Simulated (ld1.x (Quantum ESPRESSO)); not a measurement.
## Scattering properties, TM potential for americium (Am)

```json
{"Element": "americium", "Generator": "ld1.x (Quantum ESPRESSO) 7.5", "Type": "norm-conserving Troullier–Martins (Kleinman–Bylander form)", "Functional": "LDA (PZ)", "Relativity": "scalar-relativistic", "Frozen core": "[Rn] 5f6", "Valence charge": "3", "Reference configuration": "6d1 7s2 7p0", "Partial waves": "7s (bound): rc 3.50 bohr; 7p (bound, empty): rc 3.95 bohr; 6d (bound): rc 3.50 bohr", "Local potential": "all-electron potential smoothed inside 3.25 bohr (lloc = -1)", "Core correction": "none"}
```

The phase is arctan(r·u′/u) with u = r·R(r), unwrapped; energies in Ry, scanned from -2 to 5 Ry. A pole is an energy at which the radial function vanishes at the test radius. The pseudo phase is shifted by a multiple of π to meet the all-electron one at the reference energy, and phase errors are pseudo minus all-electron; the curves can meet again beyond the range given. Levels narrower than the energy grid can be missing from the lists of poles.

```csv
channel,radius (bohr),reference energy (Ry),"poles, all-electron","poles, pseudo",unbroken range about the reference energy with phases within 0.05 rad,phase error 1 Ry above the reference energy (rad)
s,4.27,-0.34,"0.18, 3.47","0.21, 3.22",below -0.2,+0.015
p,4.27,-0.09,"-1.86, 1.04, 4.69","0.44, 1.39, 4.56",-1.8 to 0.1,-3.034
d,4.27,-0.17,"0.04, 2.48","0.04, 2.50",the whole range,+0.009
```

Phases in the p channel:

```csv
E (Ry),all-electron,pseudo
-2.00,1.366,-1.752
-1.76,-1.737,-1.766
-1.52,-1.772,-1.784
-1.28,-1.798,-1.808
-1.04,-1.832,-1.841
-0.80,-1.883,-1.891
-0.56,-1.968,-1.976
-0.32,-2.150,-2.157
-0.08,-2.718,-2.719
0.16,-3.940,-4.002
0.40,-4.421,-4.602
0.64,-4.587,-7.329
0.88,-4.673,-7.699
1.12,-4.730,-7.793
1.36,-4.778,-7.849
1.60,-4.825,-7.893
1.84,-4.883,-7.936
2.08,-4.970,-7.985
2.32,-5.145,-8.057
2.56,-5.699,-8.195
2.80,-7.001,-8.646
3.04,-7.481,-10.143
3.28,-7.638,-10.671
3.52,-7.714,-10.819
3.76,-7.760,-10.889
4.00,-7.793,-10.932
4.24,-7.817,-10.963
4.48,-7.838,-10.988
4.72,-7.856,-11.010
4.96,-7.873,-11.032
```

Time and hardware: the run behind this needed 4.9 s (wall time) on one thread (processor not recorded).
